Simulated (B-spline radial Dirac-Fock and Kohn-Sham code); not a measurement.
How the binding energies of Ds⁸⁺ add up

System: the Ds⁸⁺ ion, [Rn] 5f14 6d2 (predicted ground configuration); nuclear rms radius 6.0522 fm (A = 282).

The computed values come from a radial B-spline solver: ΔSCF Dirac-Fock with Breit, self-energy and vacuum polarisation, finite nucleus, configuration average. The model has no electron correlation. Energies are counted from the vacuum level.

All terms are in eV, carry their sign (relaxation lowers the binding energy) and add up to the binding energy; ⟨r⟩ is the mean radius of the orbital in the initial state.

| subshell | −ε (Koopmans) | relaxation | Gaunt | retardation | self-energy | vacuum polarisation | binding energy | ⟨r⟩ (bohr) |
| --- | --- | --- | --- | --- | --- | --- | --- | --- |
| 1s | 183344.6 | -124.85 | -1018.32 | 98.32 | -746.53 | 252.09 | 181805.3 | 0.010 |
| 2s | 37233.3 | -72.94 | -139.34 | 11.88 | -141.01 | 47.87 | 36939.8 | 0.042 |
| 2p1/2 | 36176.8 | -80.79 | -229.87 | 16.98 | -29.19 | 11.16 | 35865.1 | 0.033 |
| 2p3/2 | 26386.0 | -69.27 | -126.93 | 33.79 | -12.59 | -1.26 | 26209.7 | 0.046 |
| 3s | 10106.7 | -41.66 | -30.29 | 2.87 | -32.63 | 11.55 | 10016.6 | 0.110 |
| 3p1/2 | 9606.0 | -43.94 | -48.36 | 2.73 | -7.65 | 3.01 | 9511.7 | 0.102 |
| 3p3/2 | 7232.1 | -37.69 | -26.03 | 7.31 | -3.70 | -0.41 | 7171.6 | 0.125 |
| 3d3/2 | 6462.8 | -42.23 | -20.54 | 2.20 | 1.65 | -0.46 | 6403.5 | 0.107 |
| 3d5/2 | 6050.0 | -40.42 | -14.62 | 2.38 | 0.70 | -0.41 | 5997.7 | 0.113 |
| 4s | 2985.7 | -20.22 | -7.84 | 0.75 | -9.24 | 3.30 | 2952.5 | 0.237 |
| 4p1/2 | 2743.3 | -20.69 | -12.51 | 0.65 | -2.01 | 0.85 | 2709.6 | 0.233 |
| 4p3/2 | 2065.9 | -17.39 | -6.00 | 1.91 | -0.94 | -0.15 | 2043.3 | 0.274 |
| 4d3/2 | 1689.8 | -18.10 | -3.93 | 0.34 | 0.52 | -0.15 | 1668.5 | 0.266 |
| 4d5/2 | 1577.6 | -17.25 | -2.42 | 0.41 | 0.27 | -0.14 | 1558.5 | 0.277 |
| 4f5/2 | 1084.4 | -18.86 | -0.54 | -0.12 | 0.54 | -0.12 | 1065.3 | 0.257 |
| 4f7/2 | 1052.0 | -18.41 | 0.16 | -0.11 | 0.42 | -0.11 | 1034.0 | 0.262 |
| 5s | 858.9 | -8.11 | -2.04 | 0.18 | -2.64 | 0.95 | 847.2 | 0.474 |
| 5p1/2 | 750.4 | -7.89 | -3.19 | 0.13 | -0.52 | 0.23 | 739.1 | 0.483 |
| 5p3/2 | 561.5 | -6.02 | -1.34 | 0.49 | -0.21 | -0.05 | 554.4 | 0.564 |
| 5d3/2 | 401.5 | -5.45 | -0.66 | 0.05 | 0.17 | -0.05 | 395.5 | 0.601 |
| 5d5/2 | 373.7 | -5.00 | -0.30 | 0.07 | 0.10 | -0.04 | 368.6 | 0.627 |
| 5f5/2 | 183.4 | -3.80 | 0.15 | -0.05 | 0.13 | -0.03 | 179.8 | 0.733 |
| 5f7/2 | 177.8 | -3.60 | 0.27 | -0.05 | 0.10 | -0.03 | 174.5 | 0.749 |
| 6s | 244.8 | -1.56 | -0.46 | 0.03 | -0.66 | 0.24 | 242.3 | 0.973 |
| 6p1/2 | 203.3 | -1.41 | -0.68 | 0.02 | -0.11 | 0.05 | 201.1 | 1.030 |
| 6p3/2 | 160.5 | -0.81 | -0.25 | 0.10 | -0.03 | -0.02 | 159.5 | 1.222 |
| 6d | 110.3 | -0.40 | -0.04 | 0.01 | 0.03 | -0.01 | 109.9 | 1.510 |

For the deepest level, K (1s), the Breit terms make up -0.506 % of the binding energy, QED -0.272 % and orbital relaxation -0.069 %.

Going to the tabulated ground configuration of the next ion removes an electron from P4,5 (6d), computed at 109.9 eV. NIST lists 112.9 ± 2.2 eV as the ionisation energy of this species (theoretical), +3.05 eV from the computed value. Where a p, d or f shell is open in either ion the computed value averages over both j values and all terms, while the table refers to the lowest levels; that difference holds spin-orbit splitting (largest in heavy or highly charged ions), term energies where several electrons share open shells, and correlation, and it can reach 10 % or more.
